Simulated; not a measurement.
Series AsH2X: HSE06-D4/def2-TZVP single points on relaxed structures, gas phase. Binding counts from free atoms in the multiplicity of their measured ground term, without zero-point energy. The structures are stationary points that may keep the symmetry of their start.

| species | atoms | state | geometry | HOMO (eV) | LUMO (eV) | gap (eV) | binding per atom (eV) | point group (within 0.1 Å) |
| --- | --- | --- | --- | --- | --- | --- | --- | --- |
| AsH2(NMe2) (C2H8AsN) | 12 | singlet | B3LYP-D4/def2-SVP | -5.99 | -0.30 | 5.69 | 3.50 | – |
| AsH2(SiMe3) (C3H11AsSi) | 16 | singlet | PBE-D4/def2-SVP | -6.57 | 0.03 | 6.61 | 3.66 | Cs |
| AsH2(tBu) (C4H11As) | 16 | singlet | PBE-D4/def2-SVP | -6.63 | -0.17 | 6.46 | 3.81 | Cs |

The gap (eV) runs from 5.69 (AsH2(NMe2)) to 6.61 (AsH2(SiMe3)).

Cost: 9 of the runs behind this (inputs of 12 to 16 atoms) took 4 to 16 s of wall time each (median 7.5 s), on 2 to 4 threads of various AMD EPYC, Arm Neoverse and Intel Xeon processors. The hosts were shared, and the program was a development build.
